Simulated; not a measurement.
Results of a calculation; reference values are marked as such.
Question: Ionisation of the nobelium ion No2+, [Rn] 5f14, to No3+, [Rn] 5f13, under several functionals. Scalar-relativistic Kohn-Sham, spin-polarised, spherical densities, finite nucleus; open shells are filled with parallel spins first (spin-orbit coupling, left out, can overturn this in heavy ions); a radial shooting solver on a logarithmic mesh with Libxc functionals. The NIST Atomic Spectra Database gives 25.8 eV (semi-empirical). Rank these functionals by the error of their Delta-SCF ionisation energy: RPBE; AM05; LDA (Slater exchange, VWN5 correlation); PW91; Wu-Cohen GGA; PBEsol.

Answer: From best to worst: RPBE 28.512 eV (+2.712); Wu-Cohen GGA 28.609 eV (+2.809); PBEsol 28.609 eV (+2.809); AM05 28.614 eV (+2.814); PW91 28.661 eV (+2.861); LDA (Slater exchange, VWN5 correlation) 28.871 eV (+3.071). Open shells are spherical and high-spin; term and fine-structure splittings are not resolved. Spin-orbit splitting is averaged out at the scalar-relativistic level.

Run times: 12 timed runs behind this took 0.43 to 0.48 s of wall time each (median 0.45 s), on one thread of Arm Neoverse N1. The hosts were shared with other jobs.
